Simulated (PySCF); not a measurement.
Constitutional and geometric isomers with formula C2H2ClF. Isolated molecules, 0 K electronic values unless said otherwise. Strings in code marks are SMILES.

The HOMO–LUMO gap from two functionals at the same geometries (PBE0-D4/def2-TZVP), both in PySCF: PBE-D3(BJ)/def2-TZVP and PBE0-D4/def2-TZVP. 

```tsv
species	PBE-D3(BJ)/def2-TZVP (eV)
`C=C(F)Cl`	5.32
`F/C=C/Cl`	5.00
`F/C=C\Cl`	5.16
```

### Question
What does PBE0-D4/def2-TZVP give for each?

### Answer

- `C=C(F)Cl`: 7.56
- `F/C=C/Cl`: 7.25
- `F/C=C\Cl`: 7.40
Over these rows, drawn at random from the members with no instability flagged (it was tested for open shells, ions and some series alone), PBE minus PBE0-D4: mean -2.24 eV, from -2.25 eV to -2.24 eV.
